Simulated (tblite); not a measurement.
Species: C4H10NSSi (doublet state).
Geometry (GFN2-xTB, Å), atoms numbered from 1 in this order:
```xyz
17
C4H10NSSi angstrom
C     -1.7459    1.6730    0.5363
Si    -0.7250    0.4555   -0.5074
C     -1.6349   -1.2175   -0.6012
C      0.9085    0.2310    0.3867
C      1.9566   -0.4771   -0.1400
N      3.1425   -0.6181    0.5066
S      1.8318   -1.2062   -1.6822
H     -1.9138    1.2969    1.5409
H     -1.2540    2.6363    0.6223
H     -2.7174    1.8415    0.0845
H     -0.5110    1.0057   -1.8533
H     -1.0279   -1.9524   -1.1201
H     -1.8587   -1.6077    0.3882
H     -2.5730   -1.1199   -1.1387
H      1.0572    0.6562    1.3722
H      3.8309   -1.2435    0.1256
H      3.2270   -0.3417    1.4697
```

All values are computed: GFN2-xTB (tblite) harmonic vibrations without scaling, gas phase. This tight-binding method is rough: wavenumbers can miss measured ones by several per cent, in bad cases by 10 to 20. Modes of hydrogen on silicon can be 10 to 20 % off. One conformer, not necessarily the lowest. Open shells enter through the occupations alone, without spin polarisation, and single modes of such species can be off by tens of per cent.

Harmonic wavenumbers (cm⁻¹): 50.2, 85.6, 106.1, 115.3, 127.2, 162.3, 186.0, 226.3, 246.4, 348.6, 410.5, 434.3, 447.1, 603.3, 633.4, 660.3, 669.8, 700.0, 754.2, 792.6, 798.5, 830.8, 837.3, 858.4, 1011.9, 1203.0, 1244.9, 1356.0, 1376.9, 1432.8, 1478.0, 1480.3, 1494.0, 1494.7, 1499.3, 2198.7, 3024.7, 3029.4, 3040.2, 3044.3, 3049.5, 3051.9, 3057.5, 3466.0, 3534.7.

A = 2877, B = 1048, C = 858.4 MHz; mass 132.030 u (most abundant isotopes); point group C1, symmetry number 1; spin multiplicity 2.

Q: Zero-point energy?

A: Half the sum of the wavenumbers: 28327 cm⁻¹ = 338.86 kJ/mol.

Q: Give the ideal-gas entropy at 350 K and 1 bar in the rigid-rotor, harmonic-oscillator model (classical rotation).

A: Translation 173.09, rotation 124.21, vibration 163.96, spin (R ln 2) 5.76: S = 467.0 J/(mol K).

Q: And Cp and H(350 K) − H(0)?

A: Cp = 188.09 J/(mol K), of which vibrations give 154.83 (their classical limit is 45 R = 374.2); H(350 K) − H(0) = 41.19 kJ/mol without the zero-point energy, 29.55 from vibrations.

Q: How do the functions run with temperature in this model?

A: 
| T (K) | S (J/(mol K)) | Cp (J/(mol K)) | H − H(0) (kJ/mol) | G − H(0) (kJ/mol) | ln q(vib) |
| --- | --- | --- | --- | --- | --- |
| 50 | 251.8 | 59.8 | 2.13 | -10.46 | 0.49 |
| 100 | 303.0 | 89.2 | 5.91 | -24.39 | 1.90 |
| 298.15 | 438.3 | 170.2 | 31.89 | -98.79 | 8.04 |
| 373.15 | 479.3 | 195.5 | 45.63 | -133.22 | 10.23 |
| 500 | 541.6 | 230.5 | 72.75 | -198.06 | 13.77 |
| 750 | 644.9 | 278.5 | 136.82 | -346.84 | 20.12 |
| 1000 | 729.7 | 311.0 | 210.75 | -518.97 | 25.77 |

q(vib) and H(0) count from the zero-point level.

Q: Which modes carry the vibrational entropy at 350 K?

A: 50.2 cm⁻¹: 21.45; 85.6 cm⁻¹: 17.04; 106.1 cm⁻¹: 15.28; 115.3 cm⁻¹: 14.60; 127.2 cm⁻¹: 13.80; 162.3 cm⁻¹: 11.83 J/(mol K); the other 39 give 69.96 together.

Q: Blend soft modes into free rotors: weight 1/[1 + (100 cm⁻¹/ν̃)⁴] for the oscillator and the rest for a rotor with moment μB/(μ + B), μ = h/(8π²ν), B = 10⁻⁴⁴ kg m². What vibrational entropy results?

A: 152.89 J/(mol K) in place of 163.96, which changes −T·S at 350 K by +3.87 kJ/mol.

Hindered rotation and anharmonicity are outside this model. Other conformers, if any are populated, would add a mixing term that is left out. The structure is chiral; the term R ln 2 for an equal mix with its mirror image is left out.

Time: 0.76 s. Hardware: an Arm Neoverse V1 with one thread, no GPU (shared host). The figure is for the frequency step alone.
